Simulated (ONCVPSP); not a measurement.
## Plane-wave convergence, ONCV potential for hafnium

Hf, optimised norm-conserving Vanderbilt (ONCV), made with ONCVPSP 4.0.1 (PBE, fully relativistic). Core [Kr] 4d10 4f14 5s2, reference 5p6 5d2.5 6s1.5. Waves: 6s: rc 2.55 bohr, ncon 5, nbas 9, qcut 2.8 1/bohr, 1 projector; 5p: rc 1.40 bohr, ncon 4, nbas 7, qcut 5.2 1/bohr, 2 projectors, debl 3.6 Ha; 5d: rc 2.10 bohr, ncon 5, nbas 9, qcut 4.1 1/bohr, 3 projectors, debl 3.5 Ha. Local part: polynomial inside 1.00 bohr (lpopt 5, dvloc0 4 Ha). Core correction: Teter function fitted to the true core (icmod 2), fcfact 0.4.

Open shells are filled in proportion to 2j + 1.

Task: For each optimised wave give the share of its norm inside rc, the residual kinetic energy above qcut (Ha) and the cutoffs (Ha) for errors of 10, 1, 0.1 and 0.01 mHa per electron.

Result:

```tsv
wave	norm inside rc	residual KE	10 mHa	1 mHa	0.1 mHa	0.01 mHa
6s	0.232	7.3e-04	1.5	3.0	29.7	35.5
5p j=3/2	0.568	1.4e-02	15.4	63.9	77.0	105.5
p projector 2 j=3/2	0.068	1.0e-02	13.4	33.9	67.4	82.2
5p j=1/2	0.663	1.0e-02	13.5	64.0	77.5	107.1
p projector 2 j=1/2	0.068	7.4e-03	9.8	34.2	72.1	85.9
5d j=5/2	0.413	6.2e-03	7.7	17.8	57.5	67.2
d projector 2 j=5/2	0.124	4.7e-02	10.6	18.9	38.2	67.0
d projector 3 j=5/2	0.110	9.0e-01	13.3	25.1	85.9	105.2
5d j=3/2	0.455	8.7e-03	8.2	22.2	60.2	68.4
d projector 2 j=3/2	0.128	5.8e-02	11.0	20.4	41.4	70.1
d projector 3 j=3/2	0.112	9.7e-01	13.6	26.3	88.8	105.9
```

The occupied waves need 64 Ha and 78 Ha for 1 and 0.1 mHa. Note: ghosts flagged at negative energy: s at -288.6 eV, s at -11.8 eV; GHOST(+) flagged for p3/2 at 283.9 eV. A true bound ghost makes a file unfit for plane-wave use.

Timing: the ONCVPSP run behind this needed 7.3 s on one thread (processor not recorded).
